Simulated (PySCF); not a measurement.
Compound: C5H3FO.
Structure used (GFN2-xTB), in Å, numbered top down from 1:
```xyz
10
C5H3FO angstrom
C      1.9100   -0.4555    1.3717
C      1.2060   -0.4229    0.4051
C      0.3212   -0.3433   -0.7426
C     -0.9561    0.3845   -0.3883
F     -0.8748    1.7452   -0.3595
C     -2.0504   -0.2367   -0.0540
O     -2.9870   -0.8886    0.1804
H      2.5416   -0.4983    2.2081
H      0.8133    0.2158   -1.5440
H      0.0851   -1.3484   -1.0994
```

The closed-shell ground state was solved at several levels (PySCF, density fitting, gas phase, non-relativistic).

```tsv
level	basis functions	HOMO (eV)	LUMO (eV)	gap (eV)	dipole (D)
B3LYP/pcJ-1	219	-6.69	-2.40	4.29	1.55
PBE0/pcSseg-1	134	-6.90	-2.16	4.74	1.54
```

Question: What might CAM-B3LYP/def2-SVPD (170 basis functions) give for the same quantities?

Answer: HOMO -8.38 eV, LUMO -1.04 eV, gap 7.34 eV, dipole 1.61 D.

Question: Over all these levels, which gives the widest orbital gap and which the narrowest?

Answer: CAM-B3LYP/def2-SVPD (range-separated hybrid) has the widest, 7.34 eV, and B3LYP/pcJ-1 (global hybrid, 20 % exact exchange) the narrowest, 4.29 eV. Functional and basis both differ between the two, so the spread mixes both effects.

Question: How far do the dipole and the HOMO energy spread over the levels?

Answer: The dipole runs from 1.54 to 1.61 D (mean 1.56 D) and the HOMO from -8.38 to -6.69 eV.

One conformer stands for the species.

Wall time of the runs with 10 atoms in the input: PBE0/pcSseg-1 NMR shielding, 25 s; B3LYP/pcJ-1 indirect spin-spin coupling, 40 s; TDDFT CAM-B3LYP/def2-SVPD, 41 s. They ran on one thread of Arm Neoverse N1. The times give a sense of scale, and aren't a controlled comparison. The hosts were shared, so the times are rough.
